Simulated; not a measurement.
Task: Charge is removed step by step from the 5p3/2 level of Tb, starting from [Kr] 4d10 4f9 5s2 5p(1/2: 2, 3/2: 4) 6s2. All-electron calculation, Dirac Kohn-Sham, PBE, spin-unpolarised, spherical densities, point nucleus; open shells fill j = l - 1/2 first. Program: a radial shooting solver on a logarithmic mesh with Libxc functionals. At the starting occupation the eigenvalue is -23.518 eV. Estimate the energy to remove one whole electron from this level, the eigenvalue at the end, and how far E(n) bends from a straight line.

Result: Delta-SCF 28.666 eV; final eigenvalue -34.094 eV; the deviation from the straight line is -1.325 eV at 0.5 electron removed, the largest on the grid computed. Slater's transition state (half an electron removed) gives 28.596 eV. Integrating minus the eigenvalue over the occupation (Janak's theorem) gives 28.666 eV. The mean slope of the eigenvalue, de/dn, is 10.6 eV per electron.

Timing: 11 timed runs behind this took 0.16 to 0.18 s of wall time each (median 0.17 s), on one thread (processor not recorded).
